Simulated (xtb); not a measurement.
Here is a job for xtb.
```
$ xtb mol.xyz --gfn 0 --chrg -1 --alpb acetonitrile --json

# file mol.xyz
11

C     -0.60067683    -1.59992998     1.03991767
C      0.33862796    -0.43063257     0.81747139
C      1.73280627    -0.89550214     0.44438238
Se    -0.38047980     0.76682517    -0.58379443
H     -0.23341993    -2.23811967     1.84917560
H     -0.67734157    -2.19179644     0.12915845
H     -1.59536674    -1.24037462     1.29536292
H      0.38319247     0.18624640     1.72176246
H      2.15529599    -1.51701824     1.23954418
H      1.69574969    -1.47541176    -0.47648536
H      2.38365884    -0.03919325     0.27986375
```

Question: Give the total energy at the level GFN0-xTB with ALPB(acetonitrile) (xtb).

Answer: -15.003146 Ha. xtb reports a solvation free energy of zero for this run, which isn't physical for an anion in acetonitrile, so don't take solvation energies from this total.

Question: What is the computed partial charges in atom order (GFN0-xTB with ALPB(acetonitrile))?

Answer: C1 -0.38, C2 0.23, C3 -0.38, Se4 -0.65, H5 0.01, H6 0.05, H7 0.04, H8 -0.04, H9 0.01, H10 0.05, H11 0.04

Question: What HOMO-LUMO gap does GFN0-xTB with ALPB(acetonitrile) give?

Answer: 4.26 eV
